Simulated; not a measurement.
Results of a calculation; reference values are marked as such.
Q: The mean radii <r> (bohr) of the occupied orbitals of an atom or ion are listed with their occupations. Code: a radial shooting solver on a logarithmic mesh with Libxc functionals. Model: scalar-relativistic Kohn-Sham, LDA (Slater exchange, Perdew-Wang correlation), spin-unpolarised, spherical densities, point nucleus.

| orbital | occ. | <r> |
|---|---|---|
| 1s | 2 | 0.01008 |
| 2s | 2 | 0.04239 |
| 2p | 6 | 0.04257 |
| 3s | 2 | 0.1106 |
| 3p | 6 | 0.1202 |
| 3d | 10 | 0.1108 |
| 4s | 2 | 0.2363 |
| 4p | 6 | 0.2649 |
| 4d | 10 | 0.2735 |
| 4f | 14 | 0.2602 |
| 5s | 2 | 0.4679 |
| 5p | 6 | 0.5418 |
| 5d | 10 | 0.6139 |
| 6s | 2 | 0.9699 |
| 5f | 14 | 0.7524 |
| 6p | 6 | 1.229 |
| 7s | 1 | 2.629 |
| 6d | 9 | 1.943 |

Name the element and its charge.

A: Z = 110, darmstadtium, charge 0: Ds in [Rn] 5f14 6d9 7s1. The 1s radius gives Z: for a bare nucleus <r> = (2 gamma + 1)/(2Z) with gamma = sqrt(1 - (Z/c)^2), 0.009967 bohr for Z = 110, and screening makes it slightly larger (0.01008 here). The occupations add up to 110, and the charge is Z minus that.

The calculation behind this needed 0.35 s of wall time on one thread (processor not recorded).
